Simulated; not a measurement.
Rf2+, 102 electrons, occupied as [Rn] 5f14 7s2 (the NIST ground configuration). All-electron calculation, Dirac Kohn-Sham, PBE, spin-unpolarised, spherical densities, point nucleus. Program: a radial shooting solver on a logarithmic mesh with Libxc functionals.

Spin-orbit splittings of the eigenvalues, e(l+1/2) - e(l-1/2), with zeta = 2 splitting/(2l+1) and mean radii in bohr:

shell,occ.,splitting (eV),zeta (eV),<r> j=l-1/2,<r> j=l+1/2
2p,6,7211,4807,0.03659,0.04864
3p,6,1714,1143,0.1129,0.1344
3d,10,317.4,126.9,0.1151,0.1211
4p,6,473.5,315.7,0.2574,0.2977
4d,10,81.64,32.66,0.2904,0.3016
4f,14,23.20,6.628,0.2827,0.2880
5p,6,126.8,84.55,0.5390,0.6225
5d,10,18.45,7.379,0.6733,0.7010
5f,14,2.993,0.8552,0.9248,0.9533
6p,6,20.85,13.90,1.254,1.515
6d,0,1.340,0.5362,2.167,2.294
7p,0,2.594,1.729,3.336,3.895

The run behind this took 0.33 s (wall time) on one thread (processor not recorded).
